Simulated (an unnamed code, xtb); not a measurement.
One start, two levels: W(O)2(OH), start shape: trigonal planar.

```xyz
5

W      0.0258    -0.4233     0.3896
O      1.4644    -1.2997     0.5774
O     -1.3237    -0.7940     1.3466
O     -0.0693     0.9022    -0.8271
H     -0.0973     1.6149    -1.4864
```
Charge 0, spin multiplicity 2.

With GFN2-xTB (xtb) the first stationary point (minimum) lies 0.44 kcal/mol below the start; the intended bonds are there, in a shape that is trigonal planar; point group C2v.

Question: What does PBE0/def2-TZVP with def2 ECPs, unrestricted (unnamed code) give from the same start?

Answer: The same connectivity: the first stationary point (minimum) lies 5.62 kcal/mol below the start; the intended bonds are there, in a shape that is pyramidal, angles summing to 350°; point group C1.
Distances (Å): W1–O2 1.705, W1–O3 1.706, W1–O4 1.881, O4–H5 0.959; angles (°): O2–W1–O3 111.8, O2–W1–O4 120.8, O3–W1–O4 117.3, W1–O4–H5 132.8. Spin–orbit coupling is left out, which matters for heavy atoms. The multiplicity was held at 2; other spin states were not compared, and one may lie lower.
GFN2-xTB: This xTB method has no spin polarisation; the multiplicity only sets the occupations.
PBE0: <S²> = 0.76. Bonds are judged by distance (1.2 times the sum of covalent radii, 1.32 for bridging hydrogen, 1.5 where pieces are held stiffly; atoms across a flat four-ring of two O, N, S or halogen bridges, and doubly bridged s-block atoms, are not joined).
